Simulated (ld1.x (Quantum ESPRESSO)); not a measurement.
# Rn (Z = 86), TM: configuration errors across variants

| Item | Value |
| --- | --- |
| Element | Rn (Z = 86) |
| Generator | ld1.x (Quantum ESPRESSO) 7.5 |
| Type | norm-conserving Troullier–Martins (Kleinman–Bylander form) |
| Functional | PBEsol |
| Relativity | scalar-relativistic |
| Frozen core | [Xe] 4f14 5d10 |
| Valence charge | 8 |
| Reference configuration | 6s2 6p4 (charge +2) |
| Partial waves | 6s (bound): rc 1.35 bohr; 6p (bound): rc 1.65 bohr; 6d channel at 0.5 Ry: rc 1.75 bohr |
| Local potential | the d channel |
| Core correction | none |

All-electron excitation energies from the reference (eV): (1) 6s2 6p6 -32.212; (2) 6s2 6p5 -20.430; (3) 6s2 6p3 29.771; (4) 6s2 6p5.5 -27.352; (5) 6s2 6p2 69.440; (6) 6s1 6p6 -5.416.

6 further variants failed, have other tests or another functional or relativity, and are left out.

A true bound ghost makes a file unfit for plane-wave use even where its test errors are small: the radial tests pick states by their node count and pass the ghost by.

Errors AE − PS in meV (a dash: test not solved or not reliable):

| change | (1) | (2) | (3) | (4) | (5) | (6) | bound ghosts |
| --- | --- | --- | --- | --- | --- | --- | --- |
| base | +1.0 | +5.1 | -24 | +3.6 | -71 | +32 | s, p |
| wave 6d channel at 0.5 Ry: rc 1.75 bohr becomes 6d channel at -0.18 Ry: rc 1.75 bohr | +1.9 | +5.4 | -23 | +4.2 | -69 | +33 | s, p |
| all radii scaled by about 1.37 (s 1.86, p 2.26, d 2.40 bohr) | +22 | +12 | -13 | +17 | -21 | +1.0 | none |
| core correction a·sin(br)/r model core inside 0.96 bohr | -5.0 | +2.1 | -32 | -1.2 | -128 | -8.5 | s, p |

Problem. Give the same row for: local potential the s channel.

Solution. +17, +10, -15, +14, -30, +31; bound ghosts: d.

Time and hardware: 5 timed runs behind this needed 1.2 to 4.8 s of wall time each (median 2.9 s), on one thread (processor not recorded).
